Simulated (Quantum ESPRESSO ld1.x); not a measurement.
All-electron atom: Md+ in [Rn] 5f13 7s1 (the NIST ground configuration).

Calculated with ld1.x of Quantum ESPRESSO 7.5: scalar-relativistic Kohn-Sham, LDA (Slater exchange, Perdew-Zunger correlation), spin-polarised, spherical densities, point nucleus; open shells are filled with parallel spins first.

Energy parts (eV):
| part | energy |
|---|---|
| total | -969720.6 |
| kinetic | 1198782.1 |
| electron-nucleus | -2509081.0 |
| Hartree | 355392.6 |
| exchange-correlation | -14814.3 |

Orbitals (lengths in bohr, moments of r in powers of bohr; r(max) is where P^2 peaks; r(90%) holds 90 % of the orbital's charge):
1s up: occ. 1; eigenvalue (eV) -146593; r(max) 0.006747; r(90%) 0.0221; <r^4> 1.161e-07
1s down: occ. 1; eigenvalue (eV) -146593; r(max) 0.006747; r(90%) 0.0221; <r^4> 1.161e-07
2s up: occ. 1; eigenvalue (eV) -28447.7; r(max) 0.04145; r(90%) 0.0776; <r^4> 0.00001514
2s down: occ. 1; eigenvalue (eV) -28447.7; r(max) 0.04145; r(90%) 0.0776; <r^4> 0.00001514
2p up: occ. 3; eigenvalue (eV) -22696.8; r(max) 0.03661; r(90%) 0.0780; <r^4> 0.00001548
2p down: occ. 3; eigenvalue (eV) -22696.8; r(max) 0.03661; r(90%) 0.0780; <r^4> 0.00001548
3s up: occ. 1; eigenvalue (eV) -7391.63; r(max) 0.1183; r(90%) 0.188; <r^4> 0.0005336
3s down: occ. 1; eigenvalue (eV) -7391.49; r(max) 0.1183; r(90%) 0.188; <r^4> 0.0005335
3p up: occ. 3; eigenvalue (eV) -5831.17; r(max) 0.1237; r(90%) 0.202; <r^4> 0.0006946
3p down: occ. 3; eigenvalue (eV) -5831.02; r(max) 0.1237; r(90%) 0.202; <r^4> 0.0006946
3d up: occ. 5; eigenvalue (eV) -4682.75; r(max) 0.1016; r(90%) 0.190; <r^4> 0.0005443
3d down: occ. 5; eigenvalue (eV) -4682.63; r(max) 0.1016; r(90%) 0.190; <r^4> 0.0005443
4s up: occ. 1; eigenvalue (eV) -1983.76; r(max) 0.2623; r(90%) 0.392; <r^4> 0.01031
4s down: occ. 1; eigenvalue (eV) -1983.65; r(max) 0.2623; r(90%) 0.392; <r^4> 0.01031
4p up: occ. 3; eigenvalue (eV) -1476.95; r(max) 0.2856; r(90%) 0.433; <r^4> 0.01522
4p down: occ. 3; eigenvalue (eV) -1476.84; r(max) 0.2856; r(90%) 0.433; <r^4> 0.01522
4d up: occ. 5; eigenvalue (eV) -1039.68; r(max) 0.2880; r(90%) 0.458; <r^4> 0.01864
4d down: occ. 5; eigenvalue (eV) -1039.56; r(max) 0.2880; r(90%) 0.458; <r^4> 0.01864
4f up: occ. 7; eigenvalue (eV) -599.945; r(max) 0.2456; r(90%) 0.459; <r^4> 0.01869
4f down: occ. 7; eigenvalue (eV) -599.793; r(max) 0.2456; r(90%) 0.459; <r^4> 0.01868
5s up: occ. 1; eigenvalue (eV) -462.734; r(max) 0.5320; r(90%) 0.782; <r^4> 0.1653
5s down: occ. 1; eigenvalue (eV) -462.312; r(max) 0.5319; r(90%) 0.781; <r^4> 0.1651
5p up: occ. 3; eigenvalue (eV) -299.342; r(max) 0.5981; r(90%) 0.897; <r^4> 0.2857
5p down: occ. 3; eigenvalue (eV) -298.827; r(max) 0.5979; r(90%) 0.897; <r^4> 0.2855
5d up: occ. 5; eigenvalue (eV) -148.749; r(max) 0.6661; r(90%) 1.06; <r^4> 0.5497
5d down: occ. 5; eigenvalue (eV) -148.173; r(max) 0.6659; r(90%) 1.06; <r^4> 0.5495
6s up: occ. 1; eigenvalue (eV) -69.5766; r(max) 1.115; r(90%) 1.75; <r^4> 4.103
6s down: occ. 1; eigenvalue (eV) -69.0699; r(max) 1.115; r(90%) 1.75; <r^4> 4.110
6p up: occ. 3; eigenvalue (eV) -32.7080; r(max) 1.373; r(90%) 2.31; <r^4> 12.47
6p down: occ. 3; eigenvalue (eV) -32.2600; r(max) 1.374; r(90%) 2.31; <r^4> 12.34
5f up: occ. 7; eigenvalue (eV) -12.7997; r(max) 0.8050; r(90%) 1.76; <r^4> 5.234
5f down: occ. 6; eigenvalue (eV) -12.2291; r(max) 0.8049; r(90%) 1.76; <r^4> 5.189
7s up: occ. 1; eigenvalue (eV) -10.3050; r(max) 2.953; r(90%) 4.91; <r^4> 248.8
7s down: occ. 0; eigenvalue (eV) -9.5281; r(max) 2.938; r(90%) 4.98; <r^4> 262.5

The highest occupied level is 7s up at -10.305 eV. Spin moment in Bohr magnetons: 2. The density falls to 0.001 e/bohr^3 at r = 4.30 bohr. Summed over all electrons, <r^2> = 65.52 bohr^2, which gives a Langevin (diamagnetic) susceptibility term of -51.9 x 10^-6 cm^3/mol.

Cost: the run behind this needed 1.9 s (wall time) on one thread (processor not recorded).
